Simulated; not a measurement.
Consider the formal exchange of groups at a Ge–C bond: `C/[C]([GeH3])=C\F` + `BC` → `B[CH2][GeH3]` + `C/C=C\F`.

Program: an electronic-structure code. Geometries: PBE0-D4/def2-TZVP. ΔE: electronic, gas phase. CBS: MP2 limit from def2 TZ/QZ plus the TZ coupled-cluster correction, frozen cores. This one scheme is used for every species. Double bonds are as drawn, so ΔE can hold a change between cis and trans. DFT in def2-TZVPP. B3LYP here is the variant with VWN-RPA as its local correlation; programs differ in this. For Ge outer-core shells are correlated without core-valence functions, which leaves a few kJ/mol of doubt a bond. Scalar relativity is left out up to krypton.

**Question.** Is it downhill or uphill in electronic energy at CCSD(T)/CBS, and by how much? (Best estimate.)

**Answer.** The calculation gave: Downhill: ΔE = -14.0 kJ/mol.

**Question.** What do these levels give: r2SCAN-D4, PBE0-D4, B2PLYP, B3LYP, MP2/def2-TZVPP, SCS-MP2/def2-TZVPP, CCSD/def2-TZVPP, HF/def2-QZVPP, SCS-MP2/def2-QZVPP, HF/CBS(def2), MP2/CBS(def2), CCSD/CBS(def2)? (Estimate.)

**Answer.** Computed: r2SCAN-D4 -14.2, PBE0-D4 -15.0, B2PLYP -14.1, B3LYP -15.9, MP2/def2-TZVPP -12.2, SCS-MP2/def2-TZVPP -12.0, CCSD/def2-TZVPP -14.0, HF/def2-QZVPP -13.5, SCS-MP2/def2-QZVPP -12.3, HF/CBS(def2) -13.6, MP2/CBS(def2) -12.6, CCSD/CBS(def2) -14.3 kJ/mol.

Largest T1 diagnostic among the species: 0.012.

Wall times of runs on species here (7 to 12 atoms): PBE0-D4/def2-TZVPP single point (4 runs), 1.3 to 4 s each; CCSD(T)/def2-TZVPP single point (4 runs), 7 s to 6.5 min each. They ran on 2 to 4 threads of Arm Neoverse V1 or Arm Neoverse V2 (where recorded). Some hosts were shared, and the program was a development build.
